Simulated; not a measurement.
Values are calculated unless marked as measured or tabulated.
Problem. These are the eigenvalues of the occupied orbitals of an atom or ion with whole-number occupations (eV). Level of theory: Dirac Kohn-Sham, PBEsol, spin-unpolarised, spherical densities, finite nucleus; Fermi nuclear charge, rms radius of each element as measured or else 0.836 A^(1/3) + 0.57 fm (a radial shooting solver on a logarithmic mesh with Libxc functionals).

1s1/2: -221484.7
2s1/2: -46257.84
2p1/2: -45378.61
2p3/2: -30612.22
3s1/2: -12561.64
3p1/2: -12069.79
3p3/2: -8465.736
3d3/2: -7633.432
3d5/2: -7063.850
4s1/2: -3696.911
4p1/2: -3441.623
4p3/2: -2396.230
4d3/2: -1986.236
4d5/2: -1828.465
4f5/2: -1292.792
4f7/2: -1245.569
5s1/2: -1021.352
5p1/2: -901.6509
5p3/2: -590.0125
5d3/2: -412.4161
5d5/2: -370.2623
6s1/2: -218.2506
6p1/2: -171.1105
5f5/2: -157.0488
5f7/2: -147.2515
6p3/2: -96.5977
6d3/2: -39.1962
6d5/2: -32.2272
7s1/2: -27.0201
7p1/2: -14.6756
7p3/2: -5.5288

Which element is it, and in what charge state? The configuration may be excited. Open shells, if any, are shared by 2j + 1.

Solution. Z = 118, oganesson, charge 0: Og in [Rn] 5f14 6d10 7s2 7p6. The list shows which subshells hold electrons but not how many an open one holds; the 1s level, -8139.4 hartree, gives Z - s = 127.6 by -(Z - s)^2/2, which with screening and relativity narrows Z to a few neighbours, and the depths of the outer levels then fix element, charge and occupations together.

The calculation behind this needed 0.27 s of wall time on one thread (processor not recorded).
